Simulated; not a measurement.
Species: neutral thorium. Configuration: [Rn] 6d2 7s2. Method: non-relativistic Kohn-Sham, TPSS, spin-polarised, spherical densities, point nucleus; open shells are filled with parallel spins first (spin-orbit coupling, left out, can overturn this in heavy ions); meta-GGA in the generalised Kohn-Sham scheme; relativity is left out, which matters for an element this heavy; computed with a radial shooting solver on a logarithmic mesh with Libxc functionals.

Unscreened Slater integrals over Kohn-Sham orbitals (hartree). They are taken over the spin-up orbitals.

| integral | value |
|---|---|
| F0(7s,7s) | 0.19677 |
| F0(7s,6d) | 0.23021 |
| G2(7s,6d) | 0.057893 |
| F0(7s,6p) | 0.24374 |
| G1(7s,6p) | 0.016038 |
| F0(7s,6s) | 0.24645 |
| G0(7s,6s) | 0.0095033 |
| F0(6d,6d) | 0.31953 |
| F2(6d,6d) | 0.16740 |
| F4(6d,6d) | 0.11107 |
| F0(6d,6p) | 0.37031 |
| F2(6d,6p) | 0.18047 |
| G1(6d,6p) | 0.20549 |
| G3(6d,6p) | 0.12864 |
| F0(6d,6s) | 0.38103 |
| G2(6d,6s) | 0.13474 |
| F0(6p,6p) | 0.46256 |
| F2(6p,6p) | 0.25446 |
| F0(6p,6s) | 0.48666 |
| G1(6p,6s) | 0.33489 |
| F0(6s,6s) | 0.51626 |

Derived for the open shells (J is the average intra-shell exchange parameter used in DFT+U). 6d: Racah B = F2/49 - 5 F4/441 = 0.002157 hartree, C = 35 F4/441 = 0.008815 hartree, C/B = 4.09, F4/F2 = 0.664, J = (F2 + F4)/14 = 0.01989 hartree.

The run behind this took 0.33 s (wall time) on one thread (processor not recorded).
